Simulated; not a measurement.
`C[O][V]([CH3])([NH2])=[O]` + H–F → `[CH3][V]([NH2])(=[O])[F]` + CH₃OH at 600 K and 1 bar (ligand exchange at a V–O bond).

Calculated with an electronic-structure code (gas phase, PBE0-D4/def2-TZVP geometries, no zero-point term in ΔE). CCSD(T)/CBS adds triple-zeta CCSD(T) − MP2 to the extrapolated MP2 energy (def2 sets, frozen cores). This one scheme is used for every species. For V outer-core shells are correlated without core-valence functions, which leaves a few kJ/mol of doubt a bond. Scalar relativity is left out up to krypton. Each species was taken in one conformer, which may not be the lowest.

| species | CCSD(T)/CBS energy (Eh) | H − E (kJ/mol) | S (J/(mol·K)) |
| --- | --- | --- | --- |
| `C[O][V]([CH3])([NH2])=[O]` | -1229.50396 | 361.6 | 524.7 |
| H–F | -100.39570 | 42.3 | 194.0 |
| `[CH3][V]([NH2])(=[O])[F]` | -1214.29324 | 240.5 | 442.9 |
| CH₃OH | -115.61712 | 163.6 | 277.3 |

H − E and S are ideal-gas, rigid-rotor, harmonic terms from PBE0-D4/def2-TZVP, for one conformer and one mirror image of each species. 1 Eh = 2625.50 kJ/mol, R = 8.31446 J/(mol·K).

Q: By hand: ΔE, ΔH, ΔS and ΔG.

A: ΔE = (-1214.29324) + (-115.61712) − (-1229.50396) − (-100.39570) = -0.01070 Eh = -28.1 kJ/mol. Δ(H − E) = 240.5 + 163.6 − 361.6 − 42.3 = 0.2, so ΔH = -27.9 kJ/mol. ΔS = 442.9 + 277.3 − 524.7 − 194.0 = 1.5 J/(mol·K). ΔG = -27.9 − 600 × (1.5)/1000 = -28.8 kJ/mol.

Q: By hand: the equilibrium constant, and the temperature at which ΔG would vanish if ΔH and ΔS stayed fixed.

A: log₁₀ K = −ΔG/(RT ln 10) = 2.5. ΔH and −TΔS have one sign here, so there is no such temperature.

The number of gas molecules stays the same, so ΔS is small and ΔH decides. A doubt of 5 kJ/mol in ΔE shifts log₁₀ K by 0.4 here. Other conformers and mirror images would add mixing entropy, several J/(mol·K) or more a flexible species. These are equilibria of isolated gas molecules and say nothing of rates. Largest T1 diagnostic: 0.032 (customary marks: 0.02 for closed shells, 0.045 for open ones).

ΔS is within the doubt of such terms, so its sign, and with it that verdict, could turn.

Wall times of runs on species here (2 to 14 atoms): PBE0-D4/def2-TZVP relaxation (4 runs), 0.76 to 28 s each on 2 to 4 threads, plus one NVIDIA H100 GPU for one of the runs; PBE0-D4/def2-TZVP vibrational analysis (4 runs), 1.2 s to 3.3 min each on 2 to 4 threads, plus one NVIDIA H100 GPU for one of the runs. The processor was Arm Neoverse V1 (where recorded). Some hosts and some GPUs were shared, so the times are rough. The program was a development build.
